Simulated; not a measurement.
Two members of one family (Series AlH2X), computed with an electronic-structure code in the gas phase. Binding counts from free atoms in the multiplicity of their measured ground term, without zero-point energy. A dash marks a value that wasn't run or was left out as unsound. The structures are stationary points that may keep the symmetry of their start. Remarks come from the PBE and PBE0 runs and from stability tests at other levels; not every state was tested. HOMO above LUMO (over both spins in singlets and doublets, within one spin in higher multiplets; at PBE or PBE0), or a gap under 0.15 eV within one spin, warns that the state may not be the lowest or that an electron is smeared out.

First: AlH2(NH2) (singlet, charge 0, r2SCAN-D4/def2-TZVP geometry).

```xyz
6

Al   -0.363   -0.056   -0.745
H    -1.292    1.141   -1.204
H    -0.090   -1.357   -1.604
N     0.413    0.065    0.839
H     1.021   -0.632    1.240
H     0.311    0.840    1.475
```

| level | HOMO (eV) | LUMO (eV) | gap (eV) | vertical IE (eV) | vertical triplet (eV) | binding per atom (eV) |
| --- | --- | --- | --- | --- | --- | --- |
| LDA (SPW92)/def2-TZVP | -6.40 | -1.60 | 4.80 | – | – | 3.38 |
| PBE-D4/def2-TZVP | -6.22 | -1.39 | 4.83 | 9.86 | 4.90 | 3.03 |
| PBE0-D4/def2-SVP | -7.42 | -0.45 | 6.97 | – | – | 2.98 |
| PBE0-D4/def2-TZVP | -7.56 | -0.63 | 6.93 | 10.02 | 5.22 | 2.99 |
| ωB97X-V/def2-TZVP | -10.05 | 1.24 | 11.29 | – | – | 3.06 |

Remarks: gap within one spin near zero at PBE or PBE0 (+1 doublet), gap within one spin near zero at PBE or PBE0 (triplet).

Second: AlH2(NCS) (singlet, charge 0, r2SCAN-D4/def2-TZVP geometry).

Cartesian coordinates in Å:
```
Al -1.275 0.227 0.205
H -1.952 -0.538 1.401
H -1.994 1.234 -0.766
N 0.459 -0.066 -0.068
C 1.619 -0.285 -0.261
S 3.142 -0.573 -0.511
```

**Question.** Estimate the same table for the second.

**Answer.** 
| level | HOMO (eV) | LUMO (eV) | gap (eV) | vertical IE (eV) | vertical triplet (eV) | binding per atom (eV) |
| --- | --- | --- | --- | --- | --- | --- |
| LDA (SPW92)/def2-TZVP | -6.44 | -3.01 | 3.43 | – | – | 4.37 |
| PBE-D4/def2-TZVP | -6.28 | -2.77 | 3.51 | 9.22 | 3.68 | 3.90 |
| PBE0-D4/def2-SVP | -7.32 | -1.98 | 5.34 | – | – | 3.78 |
| PBE0-D4/def2-TZVP | -7.39 | -2.03 | 5.36 | 9.44 | 3.96 | 3.76 |
| ωB97X-V/def2-TZVP | -9.56 | -0.14 | 9.41 | – | – | 3.77 |

Time and hardware: 20 timed runs behind this (inputs of 6 atoms) took 0.25 to 8 s of wall time each (median 1.2 s), on 4 threads of Arm Neoverse V1 or Arm Neoverse V2. For example: PBE0-D4/def2-SVP single point (2 runs), 0.25 to 0.65 s each; PBE-D4/def2-TZVP single point (6 runs), 0.4 to 4.3 s each; PBE0-D4/def2-TZVP single point (6 runs), 0.55 to 8 s each; wB97X-V/def2-TZVP single point (2 runs), 1.2 to 3.5 s each; r2SCAN-D4/def2-TZVP relaxation (2 runs), 6.5 to 8 s each. Launch command: `dft run in.yaml --threads 4 --pin off --events-out ev --progress --plain --max-ram 3916MiB`. Each time covers all that its run computed. The hosts were shared, so the times are rough. The program was a development build.
